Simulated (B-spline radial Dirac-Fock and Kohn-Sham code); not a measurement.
Am⁺: input and output of one calculation

ΔSCF core binding energies without Breit or QED terms, calculated with a radial B-spline solver. Keys: rel is the Hamiltonian (dirac, or spin-free x2c and nr, where L3 and M5 stand for the whole 2p and 3d shells), method is hf or an exchange,correlation pair (spin-unpolarised, also for the hole states), nuc the nuclear model, radius_factor scales its radius, rmax is the box in bohr, h the logarithmic mesh step, order the B-spline order, points the quadrature points per cell, c_factor scales the speed of light, and damp, ndamp, maxit and tol steer the iteration. The run stops when the commutator error falls below 10·tol·max(1, Z/10), or the numerical noise floor, and the energy has settled to about 1e-8 Ha; the virial ratio is −V/T.

Input (task.json):

```json
{"items": [{"Z": 95, "q": 1, "cfg": [[1, 0, 2], [2, 0, 2], [2, 1, 6], [3, 0, 2], [3, 1, 6], [3, 2, 10], [4, 0, 2], [4, 1, 6], [4, 2, 10], [4, 3, 14], [5, 0, 2], [5, 1, 6], [5, 2, 10], [5, 3, 7], [6, 0, 2], [6, 1, 6], [7, 0, 1]], "A": 243, "rrms": 5.9048, "do": "settings", "holes": ["K", "L3", "M5"],
  "settings": [{"rel": "dirac", "method": "hf", "nuc": "fermi", "radius_factor": 1.0, "rmax": 45.0, "h": 0.3, "order": 8, "points": 10, "c_factor": 1.0, "maxit": 3, "damp": 0.5, "ndamp": 3, "tol": 1e-08}]}]}
```

Command: `python xray2_run.py task.json out`

Ground-state iterations:

```
iter   energy (Ha)        error
   1   -30464.06854678  4.17e+00
   2   -30474.42407024  6.20e-01
   3   -30480.83381748  1.91e-01
```

The ground state had not converged after 3 iterations, with total energy -30480.83382 Ha, virial ratio 1.80448 and highest orbital energy -0.42 eV. ΔSCF binding energies: K (1s) 125806.2 eV, L3 (2p3/2) 18586.8 eV, M5 (3d5/2) 3913.1 eV (not all states converged, so these are not final).

Q: One setting is unsound. Which, and why?

A: maxit ends the run before self-consistency. With the default settings (Dirac Hartree-Fock): The ground state converged in 12 iterations, with total energy -30481.50035 Ha, virial ratio 1.80389 and highest orbital energy -10.88 eV. ΔSCF binding energies: K (1s) 125804.3 eV, L3 (2p3/2) 18584.6 eV, M5 (3d5/2) 3910.7 eV.
